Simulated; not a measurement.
Ds, 110 electrons, occupied as [Rn] 5f14 6d9 7d1 (a chosen configuration; the ground configuration is not known). All-electron calculation, Dirac Kohn-Sham, XLYP, spin-unpolarised, spherical densities, finite nucleus; open shells are shared between the two j in proportion to 2j + 1; Fermi nuclear charge, rms radius 6.05 fm (estimated from 0.836 A^(1/3) + 0.57 fm). Program: a radial shooting solver on a logarithmic mesh with Libxc functionals.

Radial electron density D(r) = 4 pi r^2 rho(r):

```
   r/bohr * D(r) (the largest magnitude, 222, reaches the edge; | marks zero)
  0.00275 |                                     *
  0.00391 |                                            *
 0.005604 |                                                *
 0.008033 |                                              *
  0.01151 |                                         *
  0.01637 |                                         *
  0.02347 |                                                 *
  0.03363 |                                                      *
  0.04782 |                                              *
  0.06855 |                                                *
  0.09825 |                                                      *
   0.1408 |                                       *
   0.2002 |                                         *
    0.287 |                               *
   0.4114 |                *
   0.5897 |               *
   0.8384 |        *
    1.202 |    *
    1.723 | *
    2.469 |*
    3.511 *
    5.032 *
    7.212 *
    10.26 *
     14.7 *
    21.07 *
     30.2 *
```

D(r) has 6 maxima, at r = 0.00588, 0.0318, 0.0914, 0.217, 0.502, 8.88 bohr, and minima at 0.0138, 0.0557, 0.158, 0.428, 5.86 bohr, inside which lie 2.23, 10.56, 30.23, 63.50, 109.09 electrons.

Timing: the calculation behind this took 0.28 s on one thread (processor not recorded).
